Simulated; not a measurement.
Input (BLYP/def2-TZVPD):

Input:
```yaml
crystal:
  periodic: [false, false, false]
  atoms:
    - {symbol: C, position_ang: [1.70161440, -0.25838259, 0.02280429]}
    - {symbol: C, position_ang: [0.66537847, 0.51635584, 0.01308827]}
    - {symbol: Cl, position_ang: [-0.99344440, -0.10901309, -0.01506937]}
    - {symbol: H, position_ang: [1.99597846, -1.29178882, 0.02006940]}
    - {symbol: H, position_ang: [0.69061921, 1.59717185, 0.02075454]}
basis:
  gaussian:
    orbitals: def2-TZVPD
hamiltonian:
  xc: {name: BLYP}
magnetization: {spin_polarized: true, initial_magnetization: 1}
output: {forces: true}
```

Output:

```
WARN dft: RAYON_NUM_THREADS=1 ignored (pool sized by the plan → 1); use --threads N
Functional definition: BLYP
integrals: 0.04 GiB planned
730 factors; their error is unknown
mean field: 0.47 GiB planned
mean field evaluation 1: about -14606.8504 eV, gradient 5.9e1 eV
mean field evaluation 2: about -14456.5546 eV, gradient 1.4e2 eV
mean field evaluation 4: about -14623.2893 eV, gradient 2.6e1 eV
mean field evaluation 8: about -14626.5633 eV, gradient 1.3e-1 eV
mean field evaluation 16: about -14626.5422 eV, gradient 4.3e-3 eV
mean field -14626.54219592 eV, -537.5155114738 hartree, gradient 7.6e-5 eV, S^2 0.756241; 0 other end points of the search recorded, 0 dependent functions left out
the calculation of the forces begins
reference -14626.54251733 eV, -537.5155232851 hartree; 16, 15 occupied and 122, 123 virtual orbitals, 730 factors
Total energy: -14626.54251733 eV, -537.5155232851 hartree
Atom 0 at     1.701614    -0.258383     0.022804 Å, force     0.329604    -0.155273     0.003706 eV/Å
Atom 1 at     0.665378     0.516356     0.013088 Å, force     0.057817     0.272304     0.002674 eV/Å
Atom 2 at    -0.993444    -0.109013    -0.015069 Å, force    -0.485544    -0.157462    -0.008069 eV/Å
Atom 3 at     1.995978    -1.291789     0.020069 Å, force     0.111795    -0.206802     0.000216 eV/Å
Atom 4 at     0.690619     1.597172     0.020755 Å, force    -0.013670     0.247234     0.001473 eV/Å
Dipole moment:     0.195050     0.016056     0.002923 e Å
```
